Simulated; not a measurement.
# Nudged elastic band run: BFH$_{5}$NOSi

The input (input.yaml):

```yaml
crystal:
  periodic: [false, false, false]
  atoms:
    - { symbol: "N", position_ang: [-2.045174, -0.207179, 0.423155] }
    - { symbol: Si, position_ang: [-0.347678, -0.542026, 0.469262] }
    - { symbol: O, position_ang: [0.555686, 0.445747, -0.612348] }
    - { symbol: B, position_ang: [1.869523, 0.698796, -0.824007] }
    - { symbol: F, position_ang: [2.819748, 0.082794, -0.085793] }
    - { symbol: H, position_ang: [-2.398759, 0.661285, 0.833141] }
    - { symbol: H, position_ang: [-2.587854, -0.452569, -0.409162] }
    - { symbol: H, position_ang: [-0.143025, -1.959982, 0.030319] }
    - { symbol: H, position_ang: [0.136189, -0.263516, 1.860048] }
    - { symbol: H, position_ang: [2.224544, 1.48545, -1.681715] }
magnetization:
  spin_polarized: true
basis:
  gaussian: { orbitals: def2-SVP }
hamiltonian:
  xc: revpbe
neb:
  order_check: false
  images: 7
  f_tol: 0.05
  max_iterations: 60
  final_atoms:
    - { symbol: "N", position_ang: [-1.77109838, -0.33557331, 0.22578536] }
    - { symbol: Si, position_ang: [0.13929345, -1.04084755, 0.7489461] }
    - { symbol: O, position_ang: [0.76667018, 0.17338088, -0.39751015] }
    - { symbol: B, position_ang: [1.9878437, 0.5142873, -0.84983698] }
    - { symbol: F, position_ang: [3.11604572, 0.01901835, -0.28295002] }
    - { symbol: H, position_ang: [-2.46671964, -0.44732063, 0.97833733] }
    - { symbol: H, position_ang: [-2.1416845, -0.80558332, -0.61261242] }
    - { symbol: H, position_ang: [-1.69210513, 0.66965802, 0.00456696] }
    - { symbol: H, position_ang: [0.02779512, -0.08495267, 1.97504204] }
    - { symbol: H, position_ang: [2.11715948, 1.28673293, -1.78686821] }
  initial_path:
    images:
      - { positions_ang: [[-2.045174, -0.207179, 0.423155], [-0.347678, -0.542026, 0.469262], [0.555686, 0.445747, -0.612348], [1.869523, 0.698796, -0.824007], [2.819748, 0.082794, -0.085793], [-2.398759, 0.661285, 0.833141], [-2.587854, -0.452569, -0.409162], [-0.143025, -1.959982, 0.030319], [0.136189, -0.263516, 1.860048], [2.224544, 1.48545, -1.681715]] }
      - { positions_ang: [[-1.90217343, -0.10587226, 0.3460816], [-0.29283855, -0.60990366, 0.47223747], [0.66267437, 0.14583071, -0.66403841], [1.83061185, 0.66909767, -0.80176598], [2.83121494, 0.24732438, -0.06435351], [-2.35261704, 0.52813492, 0.84382803], [-2.42532262, -0.37468196, -0.4962189], [-0.46055498, -1.74385346, 0.11549276], [0.2261295, -0.28921002, 1.84298072], [1.96607596, 1.48193368, -1.59134377]] }
      - { positions_ang: [[-1.75917286, -0.00456552, 0.2690082], [-0.23799909, -0.67778131, 0.47521293], [0.76966274, -0.15408558, -0.71572883], [1.79170071, 0.63939934, -0.77952496], [2.84268188, 0.41185475, -0.04291403], [-2.30647509, 0.39498483, 0.85451507], [-2.26279124, -0.29679493, -0.58327581], [-0.77808496, -1.52772492, 0.20066653], [0.31607, -0.31490403, 1.82591343], [1.70760791, 1.47841737, -1.50097254]] }
      - { positions_ang: [[-1.61617229, 0.09674123, 0.19193481], [-0.18315964, -0.74565897, 0.4781884], [0.87665111, -0.45400186, -0.76741924], [1.75278956, 0.60970101, -0.75728394], [2.85414882, 0.57638513, -0.02147454], [-2.26033313, 0.26183475, 0.8652021], [-2.10025986, -0.21890789, -0.67033271], [-1.09561494, -1.31159638, 0.28584029], [0.40601051, -0.34059805, 1.80884615], [1.44913987, 1.47490105, -1.41060131]] }
      - { positions_ang: [[-1.47317172, 0.19804797, 0.11486141], [-0.12832019, -0.81353663, 0.48116387], [0.98363948, -0.75391815, -0.81910965], [1.71387842, 0.58000268, -0.73504292], [2.86561575, 0.7409155, -3.506e-05], [-2.21419117, 0.12868466, 0.87588913], [-1.93772849, -0.14102085, -0.75738961], [-1.41314492, -1.09546784, 0.37101405], [0.49595101, -0.36629207, 1.79177886], [1.19067183, 1.47138473, -1.32023007]] }
      - { positions_ang: [[-1.54765338, 0.06464265, 0.1425924], [-0.06141678, -0.87036436, 0.54810943], [0.92939716, -0.52209339, -0.71370977], [1.78236974, 0.56357383, -0.76374144], [2.92822325, 0.56044121, -0.0707638], [-2.27732329, -0.01531666, 0.90150118], [-1.98871749, -0.30716147, -0.72119531], [-1.48288498, -0.65418637, 0.27940228], [0.37891204, -0.29595722, 1.83759466], [1.42229374, 1.42522178, -1.43688961]] }
      - { positions_ang: [[-1.62213505, -0.06876267, 0.17032338], [0.00548663, -0.92719209, 0.61505498], [0.87515483, -0.29026864, -0.6083099], [1.85086106, 0.54714499, -0.79243995], [2.99083074, 0.37996693, -0.14149254], [-2.34045541, -0.15931798, 0.92711323], [-2.03970649, -0.47330208, -0.68500102], [-1.55262503, -0.21290491, 0.1877905], [0.26187306, -0.22562237, 1.88341045], [1.65391565, 1.37905883, -1.55354914]] }
      - { positions_ang: [[-1.69661671, -0.20216799, 0.19805437], [0.07239004, -0.98401982, 0.68200054], [0.8209125, -0.05844388, -0.50291002], [1.91935238, 0.53071615, -0.82113846], [3.05343823, 0.19949264, -0.21222128], [-2.40358752, -0.30331931, 0.95272528], [-2.0906955, -0.6394427, -0.64880672], [-1.62236508, 0.22837656, 0.09617873], [0.14483409, -0.15528752, 1.92922624], [1.88553757, 1.33289588, -1.67020868]] }
      - { positions_ang: [[-1.77109838, -0.33557331, 0.22578536], [0.13929345, -1.04084755, 0.7489461], [0.76667018, 0.17338088, -0.39751015], [1.9878437, 0.5142873, -0.84983698], [3.11604572, 0.01901835, -0.28295002], [-2.46671964, -0.44732063, 0.97833733], [-2.1416845, -0.80558332, -0.61261242], [-1.69210513, 0.66965802, 0.00456696], [0.02779512, -0.08495267, 1.97504204], [2.11715948, 1.28673293, -1.78686821]] }
```

Command:

```bash
$ dft run input.yaml --threads 2 --pin off --max-ram 3072MiB --backend cpu --events-out ev --progress --plain --runs-dir out
```

Output, in part (warnings, iteration lines):

```
NEB end point (image 0): max|allowed force component| = 1.457e-2 eV/Å (the criterion of neb.relax_end_points is 1.000e-2)
NEB end point (image 8): max|allowed force component| = 1.885e-2 eV/Å (the criterion of neb.relax_end_points is 1.000e-2)
NEB iter   1: max|band force component| = 2.176e3 eV/Å  barrier→ = 315.1516 eV  barrier← = 313.8240 eV  Δτ_max = 0.2000 Å  (278 SCF iters)
NEB iter   2: max|band force component| = 5.096e2 eV/Å  barrier→ = 101.5576 eV  barrier← = 100.2300 eV  Δτ_max = 0.1992 Å  (237 SCF iters)
NEB iter   3: max|band force component| = 3.491e2 eV/Å  barrier→ = 71.5732 eV  barrier← = 70.2456 eV  Δτ_max = 0.2000 Å  (246 SCF iters)
NEB iter   4: max|band force component| = 2.173e2 eV/Å  barrier→ = 35.7684 eV  barrier← = 34.4408 eV  Δτ_max = 0.1985 Å  (240 SCF iters)
NEB iter   5: max|band force component| = 1.183e2 eV/Å  barrier→ = 19.3401 eV  barrier← = 18.0125 eV  Δτ_max = 0.2000 Å  (248 SCF iters)
NEB iter   6: max|band force component| = 6.506e1 eV/Å  barrier→ = 11.4672 eV  barrier← = 10.1397 eV  Δτ_max = 0.1990 Å  (244 SCF iters)
NEB iter   7: max|band force component| = 3.037e1 eV/Å  barrier→ = 6.4419 eV  barrier← = 5.1143 eV  Δτ_max = 0.1994 Å  (237 SCF iters)
NEB iter   8: max|band force component| = 1.878e1 eV/Å  barrier→ = 6.2527 eV  barrier← = 4.9251 eV  Δτ_max = 0.1006 Å  (236 SCF iters)
NEB iter   9: max|band force component| = 1.437e1 eV/Å  barrier→ = 4.5670 eV  barrier← = 3.2394 eV  Δτ_max = 0.1012 Å  (224 SCF iters)
NEB iter  10: max|band force component| = 5.182e0 eV/Å  barrier→ = 2.9920 eV  barrier← = 1.6644 eV  Δτ_max = 0.2000 Å  (232 SCF iters)
NEB iter  11: max|band force component| = 6.574e0 eV/Å  barrier→ = 3.1173 eV  barrier← = 1.7897 eV  Δτ_max = 0.1001 Å  (237 SCF iters)
NEB iter  12: max|band force component| = 3.945e0 eV/Å  barrier→ = 2.7049 eV  barrier← = 1.3773 eV  Δτ_max = 0.1999 Å  (221 SCF iters)
NEB iter  13: max|band force component| = 1.917e0 eV/Å  barrier→ = 3.3000 eV  barrier← = 1.9724 eV  Δτ_max = 0.2000 Å  (261 SCF iters)
NEB iter  14: max|band force component| = 1.667e0 eV/Å  barrier→ = 3.3597 eV  barrier← = 2.0321 eV  Δτ_max = 0.1959 Å  (250 SCF iters)
NEB iter  15: max|band force component| = 1.741e0 eV/Å  barrier→ = 2.8905 eV  barrier← = 1.5629 eV  Δτ_max = 0.1004 Å  (246 SCF iters)
NEB iter  16: max|band force component| = 2.145e0 eV/Å  barrier→ = 2.7493 eV  barrier← = 1.4217 eV  Δτ_max = 0.0505 Å  (222 SCF iters)
NEB iter  17: max|band force component| = 1.137e0 eV/Å  barrier→ = 2.5788 eV  barrier← = 1.2512 eV  Δτ_max = 0.0503 Å  (223 SCF iters)
NEB iter  18: max|band force component| = 9.391e-1 eV/Å  barrier→ = 2.4418 eV  barrier← = 1.1142 eV  Δτ_max = 0.1006 Å  (228 SCF iters)
NEB iter  19: max|band force component| = 7.102e-1 eV/Å  barrier→ = 2.4032 eV  barrier← = 1.0756 eV  Δτ_max = 0.1003 Å  (221 SCF iters)
NEB iter  20: max|band force component| = 1.318e0 eV/Å  barrier→ = 2.3649 eV  barrier← = 1.0373 eV  Δτ_max = 0.0503 Å  (218 SCF iters)
NEB iter  21: max|band force component| = 1.124e0 eV/Å  barrier→ = 2.3315 eV  barrier← = 1.0039 eV  Δτ_max = 0.1011 Å  (221 SCF iters)
NEB iter  22: max|band force component| = 5.099e-1 eV/Å  barrier→ = 2.2726 eV  barrier← = 0.9450 eV  Δτ_max = 0.2000 Å  (219 SCF iters)
NEB iter  23: max|band force component| = 3.329e0 eV/Å  barrier→ = 2.2221 eV  barrier← = 0.8946 eV  Δτ_max = 0.1008 Å  (227 SCF iters)
NEB iter  24: max|band force component| = 1.373e0 eV/Å  barrier→ = 2.1832 eV  barrier← = 0.8556 eV  Δτ_max = 0.1990 Å  (222 SCF iters)
NEB iter  25: max|band force component| = 6.510e-1 eV/Å  barrier→ = 2.1492 eV  barrier← = 0.8216 eV  Δτ_max = 0.2000 Å  (220 SCF iters)
NEB iter  26: max|band force component| = 1.097e0 eV/Å  barrier→ = 2.1390 eV  barrier← = 0.8114 eV  CI = image 5  Δτ_max = 0.1998 Å  (218 SCF iters)
NEB iter  27: max|band force component| = 1.071e0 eV/Å  barrier→ = 2.0960 eV  barrier← = 0.7685 eV  CI = image 6  Δτ_max = 0.1995 Å  (225 SCF iters)
NEB iter  28: max|band force component| = 1.170e0 eV/Å  barrier→ = 2.1043 eV  barrier← = 0.7767 eV  CI = image 6  Δτ_max = 0.1008 Å  (224 SCF iters)
NEB iter  29: max|band force component| = 1.285e0 eV/Å  barrier→ = 2.0403 eV  barrier← = 0.7128 eV  CI = image 6  Δτ_max = 0.0502 Å  (218 SCF iters)
NEB iter  30: max|band force component| = 9.977e-1 eV/Å  barrier→ = 1.9905 eV  barrier← = 0.6629 eV  CI = image 6  Δτ_max = 0.1006 Å  (220 SCF iters)
NEB iter  31: max|band force component| = 1.240e0 eV/Å  barrier→ = 1.9128 eV  barrier← = 0.5852 eV  CI = image 5  Δτ_max = 0.2000 Å  (223 SCF iters)
NEB iter  32: max|band force component| = 1.159e0 eV/Å  barrier→ = 1.7100 eV  barrier← = 0.3825 eV  CI = image 5  Δτ_max = 0.2000 Å  (217 SCF iters)
NEB iter  33: max|band force component| = 1.558e0 eV/Å  barrier→ = 1.7428 eV  barrier← = 0.4153 eV  CI = image 5  Δτ_max = 0.2000 Å  (213 SCF iters)
NEB iter  34: max|band force component| = 1.029e0 eV/Å  barrier→ = 1.9138 eV  barrier← = 0.5862 eV  CI = image 6  Δτ_max = 0.1975 Å  (220 SCF iters)
NEB iter  35: max|band force component| = 1.242e0 eV/Å  barrier→ = 1.9146 eV  barrier← = 0.5870 eV  CI = image 6  Δτ_max = 0.1018 Å  (225 SCF iters)
NEB iter  36: max|band force component| = 1.201e0 eV/Å  barrier→ = 1.8094 eV  barrier← = 0.4818 eV  CI = image 6  Δτ_max = 0.1022 Å  (215 SCF iters)
NEB iter  37: max|band force component| = 1.315e0 eV/Å  barrier→ = 1.7809 eV  barrier← = 0.4533 eV  CI = image 6  Δτ_max = 0.1015 Å  (217 SCF iters)
NEB iter  38: max|band force component| = 1.467e0 eV/Å  barrier→ = 1.8603 eV  barrier← = 0.5328 eV  CI = image 6  Δτ_max = 0.2000 Å  (214 SCF iters)
NEB iter  39: max|band force component| = 1.417e0 eV/Å  barrier→ = 1.9746 eV  barrier← = 0.6470 eV  CI = image 6  Δτ_max = 0.2000 Å  (220 SCF iters)
NEB iter  40: max|band force component| = 1.370e0 eV/Å  barrier→ = 2.0123 eV  barrier← = 0.6848 eV  CI = image 6  Δτ_max = 0.2000 Å  (217 SCF iters)
NEB iter  41: max|band force component| = 1.320e0 eV/Å  barrier→ = 2.0219 eV  barrier← = 0.6943 eV  CI = image 6  Δτ_max = 0.2000 Å  (216 SCF iters)
NEB iter  42: max|band force component| = 1.270e0 eV/Å  barrier→ = 2.1114 eV  barrier← = 0.7838 eV  CI = image 6  Δτ_max = 0.2000 Å  (218 SCF iters)
NEB iter  43: max|band force component| = 1.673e0 eV/Å  barrier→ = 2.4034 eV  barrier← = 1.0758 eV  CI = image 6  Δτ_max = 0.1009 Å  (225 SCF iters)
NEB iter  44: max|band force component| = 1.492e0 eV/Å  barrier→ = 2.3251 eV  barrier← = 0.9975 eV  CI = image 6  Δτ_max = 0.1988 Å  (224 SCF iters)
NEB iter  45: max|band force component| = 1.444e0 eV/Å  barrier→ = 2.2255 eV  barrier← = 0.8979 eV  CI = image 6  Δτ_max = 0.1994 Å  (225 SCF iters)
NEB iter  46: max|band force component| = 1.467e0 eV/Å  barrier→ = 2.1710 eV  barrier← = 0.8434 eV  CI = image 6  Δτ_max = 0.2000 Å  (224 SCF iters)
NEB iter  47: max|band force component| = 1.595e0 eV/Å  barrier→ = 2.2829 eV  barrier← = 0.9554 eV  CI = image 6  Δτ_max = 0.1990 Å  (222 SCF iters)
NEB iter  48: max|band force component| = 1.603e0 eV/Å  barrier→ = 2.2531 eV  barrier← = 0.9255 eV  CI = image 6  Δτ_max = 0.1981 Å  (221 SCF iters)
NEB iter  49: max|band force component| = 1.646e0 eV/Å  barrier→ = 2.2804 eV  barrier← = 0.9528 eV  CI = image 6  Δτ_max = 0.1983 Å  (221 SCF iters)
NEB iter  50: max|band force component| = 1.543e0 eV/Å  barrier→ = 2.3772 eV  barrier← = 1.0496 eV  CI = image 6  Δτ_max = 0.1979 Å  (220 SCF iters)
NEB iter  51: max|band force component| = 1.889e0 eV/Å  barrier→ = 2.8183 eV  barrier← = 1.4907 eV  CI = image 6  Δτ_max = 0.1007 Å  (231 SCF iters)
NEB iter  52: max|band force component| = 2.158e0 eV/Å  barrier→ = 2.9943 eV  barrier← = 1.6667 eV  CI = image 6  Δτ_max = 0.1003 Å  (222 SCF iters)
NEB iter  53: max|band force component| = 2.088e0 eV/Å  barrier→ = 2.9823 eV  barrier← = 1.6548 eV  CI = image 6  Δτ_max = 0.2000 Å  (220 SCF iters)
NEB iter  54: max|band force component| = 2.023e0 eV/Å  barrier→ = 2.8137 eV  barrier← = 1.4861 eV  CI = image 6  Δτ_max = 0.1946 Å  (233 SCF iters)
NEB iter  55: max|band force component| = 1.681e0 eV/Å  barrier→ = 2.6266 eV  barrier← = 1.2990 eV  CI = image 6  Δτ_max = 0.1973 Å  (222 SCF iters)
NEB iter  56: max|band force component| = 1.480e0 eV/Å  barrier→ = 2.4807 eV  barrier← = 1.1532 eV  CI = image 6  Δτ_max = 0.1984 Å  (217 SCF iters)
NEB iter  57: max|band force component| = 1.249e0 eV/Å  barrier→ = 2.3499 eV  barrier← = 1.0224 eV  CI = image 6  Δτ_max = 0.1988 Å  (218 SCF iters)
NEB iter  58: max|band force component| = 8.473e-1 eV/Å  barrier→ = 2.2335 eV  barrier← = 0.9059 eV  CI = image 6  Δτ_max = 0.1989 Å  (218 SCF iters)
NEB iter  59: max|band force component| = 8.869e-1 eV/Å  barrier→ = 2.2193 eV  barrier← = 0.8918 eV  CI = image 6  Δτ_max = 0.0999 Å  (229 SCF iters)
NEB iter  60: max|band force component| = 9.221e-1 eV/Å  barrier→ = 2.1641 eV  barrier← = 0.8365 eV  CI = image 6  Δτ_max = 0.0503 Å  (216 SCF iters)
Error: NEB band did not converge after 60 iterations: max|band force component| = 9.22e-1 eV/Å (threshold 5.0e-2); raise `neb.max_iterations` in a new run, which can start from the last band evaluated (`neb.initial_path`, with `crystal.atoms` and `neb.final_atoms` set to its first and last images), …
```

The run ended unconverged. The band didn't meet its force threshold, so its energies are provisional: the largest band force was still 0.92 eV/Å, and over the last iterations the top moved between 2.16 and 2.23 eV. Neighbouring images lie up to 2.7 Å apart, so the band is torn or far too coarse. The orbitals stay closed-shell, which can raise the energy where a bond breaks towards radicals; this wasn't checked here.

Final band (atoms are numbered from 1 in the order of the input):

| image | path coordinate (Å) | energy (kcal/mol) | Si2–H8 (Å) | N1–H8 (Å) |
| --- | --- | --- | --- | --- |
| 0 | 0.00 | 0.0 | 1.50 | 2.62 |
| 1 | 2.70 | -0.1 | 1.50 | 2.60 |
| 2 | 5.41 | 17.4 | 1.44 | 2.23 |
| 3 | 8.11 | 31.8 | 2.59 | 1.03 |
| 4 | 10.80 | 33.9 | 2.64 | 1.03 |
| 5 | 13.50 | 31.7 | 2.68 | 1.03 |
| 6 | 16.19 | 49.9 | 2.67 | 1.02 |
| 7 | 18.35 | 33.3 | 2.63 | 1.03 |
| 8 | 20.54 | 30.6 | 2.61 | 1.03 |

The run took 17 min on 2 threads of Arm Neoverse V1 (shared host), peak memory 0.16 GiB.
